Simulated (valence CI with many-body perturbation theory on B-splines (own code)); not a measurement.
E1 line list for Cf⁶⁵⁺

Computed by configuration interaction combined with many-body perturbation theory (CI+MBPT): five valence electrons over a frozen Dirac-Fock core [Ar] 3d10, radial functions for each j: 11 s, 11 p, 10 d, 8 f, 5 g, 2 h, with the one-electron correlation potential Σ1 (screened to all orders), the two-electron term Σ2, the three-electron term Σ3, Breit, model QED; selected single and double excitations, second order for the rest, scaled by the run's own slope (own B-spline code, finite nucleus).

The last digits are not significant, and no measured levels were compared; by estimate large intervals hold to a few tenths of a per cent, small ones and those within an open d or f shell to about a per cent. Among the levels kept, up to 2100 cm⁻¹ of a level comes from second order outside the variational space, and about a tenth of that is noise between levels of different J, which matters for small intervals.

Lines 201 to 250 of 526 in falling wavelength, among levels below 100.97 Ry, chosen from the strongest by gf and those to the six lowest levels. Wavelengths and rates use the calculated energies. Electric multipoles are in the length gauge, E1 and E2 with the static RPA response of the core. Weak lines are less certain than strong ones. Lines between different terms over intervals too small for the method are left out, as are lines whose strength nearly cancels. The highest levels of a list are the least certain.

Levels are named by their leading jj configuration (3d3/2^4 stands for four electrons in 3d with j = 3/2), which in mixed levels can hold well under half, so a name can repeat and another be missing. Letters in brackets count levels of one name in rising energy.

| λ vac (nm) | Upper | Lower | A (s⁻¹) | log gf | Branch % |
| --- | --- | --- | --- | --- | --- |
| 3.688 | (4s 4p1/2^2 4d3/2 4d5/2) J=3/2 [b] | (4s 4p1/2^2 4p3/2 4d3/2) J=3/2 [b] | 3.67e+11 | -0.52 | 37.7 |
| 3.687 | (4s 4p1/2^2 4d5/2^2) J=3/2 | (4s 4p1/2^2 4p3/2 4d5/2) J=1/2 | 6.21e+11 | -0.30 | 28.8 |
| 3.686 | (4s^2 4p1/2 4d5/2^2) J=5/2 | (4s^2 4p1/2 4p3/2 4d5/2) J=7/2 [b] | 2.73e+11 | -0.48 | 12.5 |
| 3.682 | (4s 4p1/2^2 4d3/2 4d5/2) J=9/2 | (4s 4p1/2^2 4p3/2 4d3/2) J=7/2 | 1.90e+11 | -0.41 | 56.2 |
| 3.678 | (4s^2 4p1/2 4p3/2 4f5/2) J=5/2 [b] | (4s^2 4p1/2 4p3/2 4d3/2) J=5/2 [b] | 1.71e+11 | -0.68 | 2.1 |
| 3.670 | (4s^2 4p1/2 4d5/2^2) J=3/2 | (4s^2 4p1/2 4p3/2 4d5/2) J=5/2 [b] | 1.75e+11 | -0.85 | 7.1 |
| 3.669 | (4s 4p1/2^2 4d5/2^2) J=9/2 | (4s 4p1/2^2 4p3/2 4d5/2) J=7/2 [a] | 1.18e+12 | 0.38 | 50.8 |
| 3.660 | (4s^2 4p1/2 4d5/2^2) J=5/2 | (4s^2 4p1/2 4p3/2 4d5/2) J=5/2 [b] | 7.84e+10 | -1.02 | 3.6 |
| 3.658 | (4s^2 4p1/2 4p3/2 4d5/2) J=3/2 [a] | (4s^2 4p1/2 4p3/2^2) J=3/2 | 6.42e+11 | -0.29 | 87.4 |
| 3.657 | (4s 4p1/2^2 4d5/2^2) J=1/2 | (4s 4p1/2^2 4p3/2 4d5/2) J=3/2 [b] | 1.17e+12 | -0.33 | 55.7 |
| 3.657 | (4s 4p1/2 4p3/2^2 4d5/2) J=5/2 | (4s 4p1/2 4p3/2^3) J=3/2 [a] | 1.34e+11 | -0.79 | 4.7 |
| 3.656 | (4s^2 4p1/2 4d3/2 4d5/2) J=7/2 | (4s^2 4p1/2 4p3/2 4d3/2) J=5/2 [a] | 3.48e+11 | -0.25 | 54.5 |
| 3.656 | (4s 4p1/2^2 4d3/2 4d5/2) J=7/2 [a] | (4s 4p1/2^2 4p3/2 4d3/2) J=5/2 [a] | 3.73e+11 | -0.22 | 56.8 |
| 3.651 | (4s 4p1/2^2 4p3/2 4d5/2) J=5/2 [a] | (4s 4p1/2^2 4p3/2^2) J=5/2 | 6.90e+11 | -0.08 | 43.4 |
| 3.644 | (4s^2 4p1/2 4d3/2 4d5/2) J=5/2 | (4s^2 4p1/2 4p3/2 4d3/2) J=3/2 [a] | 2.90e+11 | -0.46 | 24.9 |
| 3.638 | (4s 4p1/2^2 4d3/2 4d5/2) J=5/2 [a] | (4s 4p1/2^2 4p3/2 4d3/2) J=3/2 [a] | 4.32e+11 | -0.29 | 51.6 |
| 3.632 | (4s^2 4p1/2 4d3/2 4d5/2) J=3/2 [b] | (4s^2 4p1/2 4p3/2 4d3/2) J=1/2 [b] | 2.75e+11 | -0.66 | 2.3 |
| 3.631 | (4s 4p1/2^2 4p3/2 4d5/2) J=1/2 | (4s 4p1/2^2 4p3/2^2) J=1/2 | 1.09e+12 | -0.37 | 83.2 |
| 3.629 | (4s^2 4p1/2 4d3/2 4d5/2) J=5/2 | (4s^2 4p1/2 4p3/2 4d3/2) J=5/2 [a] | 5.13e+11 | -0.22 | 44.0 |
| 3.628 | (4s^2 4p1/2^2 4d5/2) J=5/2 | (4s^2 4p1/2^2 4p3/2) J=3/2 | 9.78e+11 | 0.06 | 100.0 |
| 3.628 | (4s 4p1/2^2 4d3/2 4d5/2) J=5/2 [a] | (4s 4p1/2^2 4p3/2 4d3/2) J=5/2 [a] | 2.20e+11 | -0.58 | 26.3 |
| 3.627 | (4s^2 4p1/2 4p3/2 4d5/2) J=5/2 [a] | (4s^2 4p1/2 4p3/2^2) J=3/2 | 1.91e+11 | -0.65 | 27.4 |
| 3.623 | (4s^2 4p1/2 4d5/2^2) J=1/2 | (4s^2 4p1/2 4p3/2 4d5/2) J=1/2 | 6.25e+11 | -0.61 | 27.3 |
| 3.621 | (4s^2 4p1/2 4d3/2 4d5/2) J=3/2 [b] | (4s^2 4p1/2 4p3/2 4d3/2) J=3/2 [b] | 4.72e+11 | -0.43 | 3.9 |
| 3.620 | (4s 4p1/2^2 4d5/2^2) J=1/2 | (4s 4p1/2^2 4p3/2 4d5/2) J=1/2 | 5.90e+11 | -0.63 | 28.1 |
| 3.616 | (4s 4p1/2^2 4d5/2^2) J=5/2 | (4s 4p1/2^2 4p3/2 4d5/2) J=3/2 [a] | 2.33e+11 | -0.56 | 10.6 |
| 3.613 | (4s 4p1/2^2 4p3/2 4d5/2) J=3/2 [b] | (4s 4p1/2^2 4p3/2^2) J=3/2 | 1.33e+11 | -0.98 | 2.8 |
| 3.604 | (4s^2 4p1/2 4p3/2 4d5/2) J=3/2 [b] | (4s^2 4p1/2 4p3/2^2) J=1/2 | 1.02e+12 | -0.10 | 82.7 |
| 3.602 | (4s^2 4p1/2 4d5/2^2) J=1/2 | (4s^2 4p1/2 4p3/2 4d5/2) J=3/2 [b] | 1.62e+12 | -0.20 | 70.8 |
| 3.599 | (4s 4p1/2^2 4d5/2^2) J=5/2 | (4s 4p1/2^2 4p3/2 4d5/2) J=7/2 [a] | 1.63e+11 | -0.72 | 7.4 |
| 3.598 | (4s 4p1/2^2 4d3/2 4d5/2) J=7/2 [b] | (4s 4p1/2^2 4p3/2 4d3/2) J=7/2 | 6.25e+10 | -1.01 | 6.2 |
| 3.598 | (4s 4p1/2^2 4d3/2 4d5/2) J=3/2 [a] | (4s 4p1/2^2 4p3/2 4d3/2) J=1/2 [a] | 5.78e+11 | -0.35 | 55.0 |
| 3.598 | (4s 4p1/2^2 4d5/2^2) J=7/2 | (4s 4p1/2^2 4p3/2 4d5/2) J=7/2 [b] | 4.07e+11 | -0.20 | 14.7 |
| 3.596 | (4s^2 4p1/2 4d3/2 4d5/2) J=3/2 [a] | (4s^2 4p1/2 4p3/2 4d3/2) J=1/2 [a] | 2.88e+11 | -0.65 | 22.0 |
| 3.596 | (4s^2 4p1/2 4d3/2 4d5/2) J=3/2 [a] | (4s^2 4p1/2 4p3/2 4d3/2) J=3/2 [a] | 6.98e+11 | -0.27 | 53.2 |
| 3.593 | (4s 4p1/2^2 4p3/2 4d5/2) J=3/2 [b] | (4s 4p1/2^2 4p3/2^2) J=1/2 | 8.38e+11 | -0.19 | 17.6 |
| 3.592 | (4s 4p1/2^2 4d3/2 4d5/2) J=3/2 [a] | (4s 4p1/2^2 4p3/2 4d3/2) J=3/2 [a] | 3.19e+11 | -0.61 | 30.4 |
| 3.584 | (4s^2 4p1/2 4p3/2 4f5/2) J=5/2 [c] | (4s^2 4p1/2 4p3/2 4d3/2) J=3/2 [b] | 1.09e+12 | 0.10 | 15.0 |
| 3.584 | (4s^2 4p1/2 4p3/2 4d5/2) J=1/2 | (4s^2 4p1/2 4p3/2^2) J=1/2 | 1.33e+12 | -0.29 | 86.8 |
| 3.581 | (4s^2 4p1/2 4d3/2 4d5/2) J=3/2 [a] | (4s^2 4p1/2 4p3/2 4d3/2) J=5/2 [a] | 1.43e+11 | -0.96 | 10.9 |
| 3.575 | (4s 4p1/2^2 4p3/2 4d5/2) J=5/2 [b] | (4s 4p1/2^2 4p3/2^2) J=3/2 | 1.69e+12 | 0.29 | 33.4 |
| 3.575 | (4s 4p1/2^2 4p3/2 4d5/2) J=7/2 [a] | (4s 4p1/2^2 4p3/2^2) J=5/2 | 1.03e+12 | 0.20 | 76.5 |
| 3.573 | (4s^2 4p1/2 4d3/2 4d5/2) J=1/2 | (4s^2 4p1/2 4p3/2 4d3/2) J=1/2 [a] | 1.00e+12 | -0.42 | 74.7 |
| 3.573 | (4s^2 4p1/2 4d3/2 4d5/2) J=1/2 | (4s^2 4p1/2 4p3/2 4d3/2) J=3/2 [a] | 2.80e+11 | -0.97 | 20.9 |
| 3.572 | (4s^2 4p1/2 4p3/2 4f5/2) J=3/2 [b] | (4s^2 4p1/2 4p3/2 4d3/2) J=1/2 [b] | 7.34e+11 | -0.25 | 15.8 |
| 3.568 | (4s 4p1/2^2 4p3/2 4f5/2) J=3/2 [a] | (4s 4p1/2^2 4p3/2 4d3/2) J=3/2 [b] | 2.48e+11 | -0.72 | 18.9 |
| 3.561 | (4s^2 4p1/2 4p3/2 4d5/2) J=5/2 [b] | (4s^2 4p1/2 4p3/2^2) J=5/2 | 3.56e+11 | -0.39 | 15.4 |
| 3.560 | (4s^2 4p1/2 4p3/2 4f5/2) J=1/2 | (4s^2 4p1/2 4p3/2 4d3/2) J=1/2 [b] | 5.08e+11 | -0.71 | 61.9 |
| 3.559 | (4s 4p1/2^2 4p3/2 4d5/2) J=3/2 [a] | (4s 4p1/2^2 4p3/2^2) J=5/2 | 1.48e+11 | -0.95 | 8.1 |
| 3.550 | (4s^2 4p1/2 4d5/2^2) J=7/2 | (4s^2 4p1/2 4p3/2 4d5/2) J=5/2 [a] | 9.27e+10 | -0.85 | 3.2 |

Timing: a run of the calculation behind this took 4.5 min of wall time on one thread of Arm Neoverse V2. The host was shared with other jobs.
